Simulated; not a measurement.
Neutral magnesium, 12 electrons, occupied as [Ne] 3s2.

Method: scalar-relativistic Kohn-Sham, PBE, spin-polarised, spherical densities, point nucleus; computed with a radial shooting solver on a logarithmic mesh with Libxc functionals.

Energy parts (eV):
total: -5449.892
kinetic: 5456.198
electron-nucleus: -13072.021
Hartree: 2610.482
exchange-correlation: -444.550

Orbitals (lengths in bohr, moments of r in powers of bohr; <r^-3> diverges for s and p1/2; r(max) is where P^2 peaks):
orbital  occ.  eigenvalue (eV)   <1/r>    <r^2>   r(max)  <r^-3>
1s          2        -1259.651   11.63  0.02300  0.08507       -
2s          2         -79.8455   2.100   0.5856   0.5467       -
2p          6         -46.6138   1.955   0.6113   0.4788   25.56
3s          2          -4.7055  0.4217    11.65    2.554       -
3p          0          -1.3299  0.2879    25.51    3.473  0.6027

The highest occupied level is 3s at -4.705 eV. For comparison, the ionisation energy in NIST's Atomic Spectra Database is 7.646 eV (measured). In exact Kohn-Sham theory the highest level is minus the ionisation energy, but local and semilocal functionals leave it too shallow, through self-interaction and a potential that decays too fast; potentials with the right tail come closer. The density falls to 0.001 e/bohr^3 at r = 4.52 bohr. Summed over all electrons, <r^2> = 28.19 bohr^2, which gives a Langevin (diamagnetic) susceptibility term of -22.3 x 10^-6 cm^3/mol.

Timing: the run behind this took 0.19 s on one thread (processor not recorded).
